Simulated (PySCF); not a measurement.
Compound: Pt(CS)4, C₄PtS₄ (singlet state).
Bonds: Pt1–C2, Pt1–C4, Pt1–C6, Pt1–C8, C2–S3, C4–S5, C6–S7, C8–S9.

Method: PBE0-D3(BJ)/def2-SVP geometry optimisation, gas phase, def2 core potentials past Kr (PySCF 2.14.0); density fitting, grid level 1; the optimiser is geomeTRIC in internal coordinates, started from a GFN2-xTB structure with every atom displaced at random (about 0.03 Å).

Step 1: E = -50696.4708 eV
```
atom  x, y, z in Å  |  force x, y, z in eV/Å
Pt1     0.0413   -0.0521    0.0036   -0.159   0.867  -0.280
C2     -0.0035    0.0001    1.9192    0.024  -0.213   0.115
S3     -0.0486    0.0013    3.4612   -0.005   0.055   0.199
C4      1.8614    0.0119   -0.6454   -1.190  -0.197   0.437
S5      3.2821   -0.0295   -1.1850    1.355   0.033  -0.488
C6     -0.8763    1.5697   -0.6261    0.331  -0.565   0.184
S7     -1.5900    2.8346   -1.1175   -0.245   0.410  -0.150
C8     -0.8799   -1.5729   -0.6874   -0.138  -0.462   0.047
S9     -1.6536   -2.8326   -1.1483    0.027   0.074  -0.065
```

Step 2: E = -50696.5150 eV
```
atom  x, y, z in Å  |  force x, y, z in eV/Å
Pt1     0.0253   -0.0195   -0.0042    0.049   0.221  -0.042
C2     -0.0029   -0.0025    1.9313   -0.003  -0.127   0.089
S3     -0.0347   -0.0081    3.4782    0.006   0.035  -0.135
C4      1.8562    0.0025   -0.6492   -0.158  -0.151   0.058
S5      3.3028   -0.0444   -1.1811    0.113   0.049  -0.031
C6     -0.8799    1.5785   -0.6321   -0.010  -0.028   0.001
S7     -1.6049    2.8470   -1.1277   -0.020   0.043  -0.016
C8     -0.8863   -1.5797   -0.6822   -0.050  -0.166   0.093
S9     -1.6428   -2.8431   -1.1587    0.072   0.125  -0.016
```

**Question.** Estimate the geometry and energy of step 3. (The exact step hangs on the optimiser's Hessian estimate; all steps are aligned on step 2, rigid shifts and turns removed.)

**Answer.** E = -50696.5203 eV, largest force 0.147 eV/Å
```
atom  x, y, z in Å  |  force x, y, z in eV/Å
Pt1     0.0205   -0.0047   -0.0064    0.026   0.100  -0.034
C2     -0.0002   -0.0101    1.9273   -0.019  -0.020   0.076
S3     -0.0245   -0.0168    3.4728    0.008   0.005  -0.054
C4      1.8485   -0.0107   -0.6459    0.122  -0.050  -0.065
S5      3.3024   -0.0548   -1.1719   -0.114   0.026   0.054
C6     -0.8872    1.5893   -0.6370   -0.019   0.005  -0.005
S7     -1.6158    2.8574   -1.1352    0.026  -0.036   0.013
C8     -0.8832   -1.5785   -0.6696   -0.059  -0.049   0.035
S9     -1.6279   -2.8406   -1.1597    0.029   0.020  -0.021
```

The energy changes by -0.0053 eV. The first-order estimate −F·Δx gives -0.0095 eV and the mean of the old and new forces, exact on a quadratic surface, -0.0055 eV. The step makes an angle of 62° with the force vector and moves no atom by more than 0.017 Å.

What follows is the cost of the whole optimisation. Time: 4.7 min; peak memory 0.71 GiB. Hardware: an Arm Neoverse N1 with one thread, shared host.
